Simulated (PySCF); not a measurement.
Identify the unknown among the candidates.

All candidates are C3H2FN3.

- 1H NMR: chemical shifts (computed TMS as zero) by class: 9.32 (2 H) ppm [GIAO PBE0/pcSseg-1]
- UV, first state: lowest singlet excitation: 3.87 eV (320 nm, f = 0.000) [TDDFT wB97X-D/def2-SVPD]
- Couplings: largest of the computed one-bond spin–spin couplings (means over like bonds): 19F–13C -377.0, 13C–1H +199.8 (×2), 13C–13C +65.3 (×2), 15N–15N -27.4 (×2), 15N–13C +10.3 (×2) Hz [B3LYP/pcJ-1]
- Rotational structure: rotational constants A, B, C: 6.428, 2.696, 1.899 GHz [GFN2-xTB]
- 13C NMR: chemical shifts (computed TMS as zero) by class: 169.0 (1 C), 143.6 (2 C) ppm [GIAO PBE0/pcSseg-1]
- NMR, other nuclei: isotropic shieldings of nuclei other than C and H, by class: -258 (1 N), -181 (2 N), 309 (1 F) ppm [GIAO PBE0/pcSseg-1]

Electronic properties: PySCF, gas phase, density fitting. Levels stand in brackets. Geometry: GFN2-xTB; no solvent, vibrations or thermal averaging. NMR classes are plain means over equivalent atoms (diastereotopic ones count apart unless rotation or inversion swaps them), as if these changed places fast.

Question: Which candidate is it?
A. `Fc1cncnn1`
B. `Fc1ccnnn1`
C. `Fc1cnnnc1`

Answer: C. It is `Fc1cnnnc1`. Numbering: `[F:1][c:2]1[cH:3][n:4][n:5][n:6][cH:7]1`. Its formula, C3H2FN3, gives 4 degrees of unsaturation: 1 ring and 3 π bonds in the structure found (Kekulé form). 3 carbons fall into 2 classes; from least to most shielded: aromatic C–F carbon [C2] (169.0 ppm), aromatic CH next to a ring nitrogen [C3/C7] (143.6 ppm, 2 C). All hydrogens form one class (9.32 ppm): aromatic hydrogen. The other shieldings belong to: -258 ppm, pyridine-type nitrogen [N5]; -181 ppm, pyridine-type nitrogen [N4/N6]; 309 ppm, aryl fluorine [F1]. The couplings run between: -377.0 Hz, aryl fluorine [F1] and aromatic C–F carbon [C2]; +199.8 Hz, aromatic CH next to a ring nitrogen [C3] and its hydrogen (with 1 like pair); +65.3 Hz, aromatic C–F carbon [C2] and aromatic CH next to a ring nitrogen [C3] (with 1 like pair); -27.4 Hz, pyridine-type nitrogen [N4] and pyridine-type nitrogen [N5] (with 1 like pair); +10.3 Hz, pyridine-type nitrogen [N4] and aromatic CH next to a ring nitrogen [C3] (with 1 like pair). S1 is mainly HOMO→LUMO (weight 0.99); the largest Löwdin shares of the orbital it empties are 0.49 on a pyridine-type nitrogen and 0.19 on each of 2 atoms of one kind (pyridine-type nitrogen), of the orbital it fills 0.22 on each of 2 atoms of one kind (aromatic CH next to a ring nitrogen) and 0.18 on each of 2 atoms of one kind (pyridine-type nitrogen). The optimised geometry has point group C2v and is an asymmetric top.

The others, at the same levels:
- `Fc1ccnnn1` fails: it has 3 carbon classes against 2; its computed 13C shifts are 176.4 (1 C), 155.7 (1 C), 110.6 (1 C) ppm and 1H shifts are 9.29 (1 H), 6.99 (1 H) ppm.
- `Fc1cncnn1` fails: it has 3 carbon classes against 2; its computed 13C shifts are 178.3 (1 C), 162.3 (1 C), 143.3 (1 C) ppm, 1H shifts are 10.05 (1 H), 8.61 (1 H) ppm and lowest singlet excitation is 3.26 eV (380 nm, f = 0.005) (against 3.87 eV).

One-bond C–F couplings are unscaled; at this level they come out some 30 % too large in size.

Wall-clock times with 9 atoms in the input: PBE0/pcSseg-1 NMR shielding (3 runs), 8.5 to 11 s each; TDDFT wB97X-D/def2-SVPD (2 runs), 13 to 15 s each; B3LYP/pcJ-1 indirect spin-spin coupling, 35 s. They ran on one thread of Arm Neoverse V1 or Arm Neoverse V2 (where recorded). The times give a sense of scale, and aren't a controlled comparison. Some hosts were shared, so the times are rough.
